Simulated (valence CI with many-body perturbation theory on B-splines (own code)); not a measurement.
Sg XXIV: magnetic and hyperfine properties of the levels

Computed by valence CI with perturbative core correlation (CI+MBPT): five valence electrons over a frozen Dirac-Fock core [Xe] 4f14 5d10, radial functions for each j: 7 s, 7 p, 7 d, 7 f, 4 g, 2 h, with the one-electron correlation potential Σ1, the two-electron term Σ2, the three-electron term Σ3, Breit, model QED; selected CI, second order for the rest, scaled by the run's own slope (own B-spline code, finite nucleus).

No measured spectrum was set against this ion. As an estimate, terms of the open shell hold to a few per cent of their energy, and close levels can change places; configurations with another count of f electrons can be misplaced by thousands of cm⁻¹. Among the levels kept, up to 1000 cm⁻¹ of a level comes from second order outside the variational space, and about a tenth of that is noise between levels of different J, which matters for small intervals. The start configuration was taken from a lighter ion of the sequence.

A/g_I is the dipole constant over the nuclear g factor μ/I (μ in nuclear magnetons, uniformly magnetised nucleus), B/Q the quadrupole constant per barn. Both hold the static response of the core; the bare values leave it out. Large factors of s and p1/2 electrons are usually good to 5 to 10 %; those of open d and f shells near neutrality can be off by tens of per cent, and small factors of p3/2, d and f electrons come from cancelling terms and can be off by a factor of two or in sign, in half-filled shells by more. B is blank for J = 1/2, where it vanishes, and for nearly pure S terms. Energies count from the lowest level.

Levels are named by their leading jj configuration (3d3/2^4 stands for four electrons in 3d with j = 3/2), which in mixed levels can hold well under half, so a name can repeat and another be missing. Letters in brackets count levels of one name in rising energy.

```csv
Level,E (cm⁻¹),g,A/g_I (MHz),A/g_I bare,B/Q (MHz/b),B/Q bare
(5f5/2^3 6s^2) J=9/2,0.0,0.799,3090,3170,830,701
(5f5/2^3 6s^2) J=3/2,21761,0.776,2800,2800,-424,-374
(5f5/2^3 6s^2) J=5/2,35951,0.781,3190,3120,742,590
(5f5/2^2 5f7/2 6s^2) J=11/2 [a],36753,0.977,2550,2920,1910,1350
(5f5/2^2 5f7/2 6s^2) J=9/2 [a],50024,1.006,2530,3120,-1830,-1440
(5f5/2^2 5f7/2 6s^2) J=13/2,55895,1.032,2430,3040,5060,3610
(5f5/2^2 5f7/2 6s^2) J=5/2 [a],56829,0.979,2510,2770,-3610,-2760
(5f5/2^2 5f7/2 6s^2) J=3/2 [a],56960,1.334,1460,2630,-1630,-1360
(5f5/2^2 5f7/2 6s^2) J=7/2 [a],59113,1.004,2540,3090,-4040,-3080
(5f5/2^2 5f7/2 6s^2) J=7/2 [b],67390,1.068,2260,2680,2150,1480
(5f5/2^2 5f7/2 6s^2) J=15/2,67832,1.055,2330,3080,8870,6310
(5f5/2^2 5f7/2 6s^2) J=1/2,75545,0.263,4950,5440,,
(5f5/2^2 5f7/2 6s^2) J=3/2 [b],75590,1.061,2430,3210,1080,936
(5f5/2^2 5f7/2 6s^2) J=5/2 [b],75659,1.127,2240,3110,3540,2700
(5f5/2^2 5f7/2 6s^2) J=11/2 [b],76449,1.058,2280,2870,3440,2280
(5f5/2^2 5f7/2 6s^2) J=9/2 [b],81567,1.119,2130,2830,3310,2240
(5f5/2^4 6s) J=7/2,84456,0.551,-117000,-112000,-3040,-2240
(5f5/2 5f7/2^2 6s^2) J=13/2 [a],85774,1.022,2440,2710,4970,3680
(5f5/2^4 6s) J=9/2,95924,0.904,80100,75900,-3250,-2440
(5f5/2 5f7/2^2 6s^2) J=9/2 [a],96289,1.074,2320,2950,-2570,-1870
(5f5/2 5f7/2^2 6s^2) J=15/2,98807,1.073,2260,2770,7760,5580
(5f5/2 5f7/2^2 6s^2) J=7/2 [a],98813,1.063,2260,2570,-3410,-2550
(5f5/2 5f7/2^2 6s^2) J=11/2 [a],100990,1.079,2210,2590,1380,872
(5f5/2 5f7/2^2 6s^2) J=3/2 [a],102420,1.255,1690,2090,-674,-415
(5f5/2^4 6s) J=3/2,107190,0.583,-192000,-182000,2560,1990
(5f5/2 5f7/2^2 6s^2) J=5/2 [a],109660,1.182,2110,2750,-4110,-3090
(5f5/2^2 5f7/2 6s^2) J=7/2 [c],110980,1.324,1530,2790,7000,5000
(5f5/2^4 6s) J=5/2,111050,1.183,192000,184000,3140,2420
(5f5/2 5f7/2^2 6s^2) J=9/2 [b],111820,1.060,2300,2530,3200,2360
(5f5/2 5f7/2^2 6s^2) J=1/2,114850,0.395,6010,5770,,
(5f5/2 5f7/2^2 6s^2) J=11/2 [b],115290,1.110,2190,2900,1030,678
(5f5/2 5f7/2^2 6s^2) J=13/2 [b],119070,1.058,2380,2930,5000,3780
(5f5/2^3 5f7/2 6s) J=11/2 [a],119220,1.039,55600,53200,-1980,-1590
(5f5/2 5f7/2^2 6s^2) J=3/2 [b],121420,1.010,2280,2740,3580,2570
(5f5/2 5f7/2^2 6s^2) J=17/2,122440,1.057,2310,2800,13500,9960
(5f5/2^3 5f7/2 6s) J=9/2 [a],124570,0.957,-4270,-3520,-2940,-2250
(5f5/2 5f7/2^2 6s^2) J=5/2 [b],126620,0.999,2700,3370,-307,-155
(5f5/2^3 5f7/2 6s) J=1/2 [a],127750,-0.447,-356000,-340000,,
(5f5/2^3 5f7/2 6s) J=7/2 [a],131480,0.980,-39400,-36400,-3820,-2860
(5f5/2^3 5f7/2 6s) J=13/2 [a],132400,1.081,40500,39200,27.6,-210
```

Time and hardware: the calculation behind this took 32 min on one thread of Intel Xeon at 2.3 GHz. The host was shared, so the time is rough.
